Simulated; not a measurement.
Trend from O2+ to Po2+: ionisation energy by Delta-SCF between NIST ground configurations, and size. All-electron calculation, Dirac Kohn-Sham, BLYP, spin-unpolarised, spherical densities, finite nucleus; open shells fill j = l - 1/2 first; Fermi nuclear charge, rms radius of each element as measured or else 0.836 A^(1/3) + 0.57 fm. Program: a radial shooting solver on a logarithmic mesh with Libxc functionals.

species	configuration	configuration of the ion	IE (eV)	NIST (eV)	kind	outermost	<r> outermost (bohr)
O2+	[He] 2s2 2p2	[He] 2s2 2p1	53.966	54.936	semi-emp.	2s1/2	1.03
S2+	[Ne] 3s2 3p2	[Ne] 3s2 3p1	33.993	34.86	semi-emp.	3p1/2	1.77
Se2+	[Ar] 3d10 4s2 4p2	[Ar] 3d10 4s2 4p1	31.125	31.70	exp.	4p1/2	1.97
Te2+	[Kr] 4d10 5s2 5p2	[Kr] 4d10 5s2 5p1	27.503	27.84	exp.	5p1/2	2.30
Po2+	[Hg] 6p2	[Hg] 6p1	27.556	27	semi-emp.	6p1/2	2.33

Reference values: NIST Atomic Spectra Database (exp. = measured, semi-emp. = semi-empirical, theory = theoretical value adopted there). Spin polarisation and multiplet splitting are left out, so open shells lie too high by an amount that depends on their filling.

Beside tabulated values, note that spin-unpolarised runs miss the spin-polarisation part of the exchange energy of open shells.

Timing: 10 timed runs behind this took 0.03 to 0.16 s of wall time each (median 0.1 s), on one thread (processor not recorded).
